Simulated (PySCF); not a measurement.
Species: C4H10Ge.
Cartesian coordinates in Å at the PBE0-D3(BJ)/def2-SVP level; atoms count from 1:
```xyz
15
C4H10Ge angstrom
C     -2.357    0.954    0.319
C     -1.214    0.794   -0.350
C     -0.586   -0.524   -0.678
C      0.760   -0.756    0.018
Ge     2.181    0.516   -0.457
H     -2.763    1.946    0.536
H     -2.934    0.093    0.671
H     -0.672    1.690   -0.682
H     -0.441   -0.589   -1.772
H     -1.284   -1.335   -0.410
H      1.139   -1.761   -0.226
H      0.632   -0.723    1.112
H      1.958    1.894    0.196
H      3.545   -0.028    0.009
H      2.217    0.704   -1.989
```

All values: PBE0/pcSseg-1 (PySCF, non-relativistic), on one gas-phase PBE0-D3(BJ)/def2-SVP geometry that isn't relaxed in the solvent. The solvent is an IEF-PCM continuum (van der Waals radii × 1.2). The model holds no explicit solvent molecules, cavitation or dispersion. Spin–orbit coupling is left out although an atom past zinc is present.

```tsv
run	E − E(gas) (kJ/mol)	HOMO (eV)	HOMO–LUMO gap (eV)	dipole (D)
gas	0.00	-7.51	7.73	0.70
P	-6.79	-7.48	7.76	0.93
Q	-5.68	-7.48	7.75	0.89
```

Task: The runs were made in dichloromethane and water. Which run belongs to which solvent?

Result: P = water, Q = dichloromethane. The dielectric constants are 8.93 (dichloromethane), 78.36 (water), and the energy falls further as ε rises. In this model the ground state sees the solvent through ε alone.

Task: How constant is the ratio of the lowering to (ε − 1)/(2ε + 1)?

Result: 
```tsv
solvent	(ε − 1)/(2ε + 1)	E − E(gas) (kJ/mol)	ratio (kJ/mol)	polarisation term (kJ/mol)
dichloromethane	0.420	-5.68	-13.5	-6.09
water	0.490	-6.79	-13.8	-7.38
```

The ratio changes by +2.4 % in size from dichloromethane to water. The polarisation term is half the interaction of the solute with the induced surface charges.

On an Arm Neoverse V1 with one thread, no GPU, on a shared host, this took 16 s of wall time and 1.1 GiB of memory at its peak. This is the whole shielding run at PBE0/pcSseg-1 in water, SCF included.
